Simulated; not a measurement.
Neutral neon, configuration [Ne]. All-electron calculation, non-relativistic Kohn-Sham, SCAN, spin-polarised, spherical densities, point nucleus; meta-GGA in the generalised Kohn-Sham scheme. Program: a radial shooting solver on a logarithmic mesh with Libxc functionals.

Normalised radial functions P(r) = r R(r), r in bohr:

r	1s	2p
0.007681	0.4322	0.0016
0.009457	0.5228	0.0025
0.01164	0.6297	0.0037
0.01434	0.7548	0.0055
0.01779	0.9051	0.0083
0.02191	1.0696	0.0124
0.02697	1.2522	0.0183
0.03347	1.4569	0.0273
0.04121	1.6612	0.0399
0.05074	1.8614	0.0578
0.06248	2.0416	0.0828
0.07754	2.1856	0.1189
0.09547	2.2587	0.1659
0.1175	2.2445	0.2275
0.1459	2.1196	0.3088
0.1796	1.8899	0.4041
0.2211	1.5687	0.5149
0.2723	1.1942	0.6352
0.3379	0.8042	0.7603
0.416	0.4850	0.8656
0.5122	0.2498	0.9391
0.6357	0.1044	0.9647
0.7827	0.0357	0.9314
0.9637	0.0093	0.8440
1.187	0.0017	0.7153
1.473	0.0002	0.5579
1.813	0.0000	0.4049
2.232	0.0000	0.2681
2.771	0.0000	0.1554
3.411	0.0000	0.0805

1s: eigenvalue -836.58 eV, 0 radial nodes, <r> = 0.158 bohr, 90 % of the charge inside 0.283 bohr. 2p: eigenvalue -13.993 eV, 0 radial nodes, <r> = 0.973 bohr, 90 % of the charge inside 1.71 bohr.

Cost: the calculation behind this took 0.11 s (wall time) on one thread (processor not recorded).
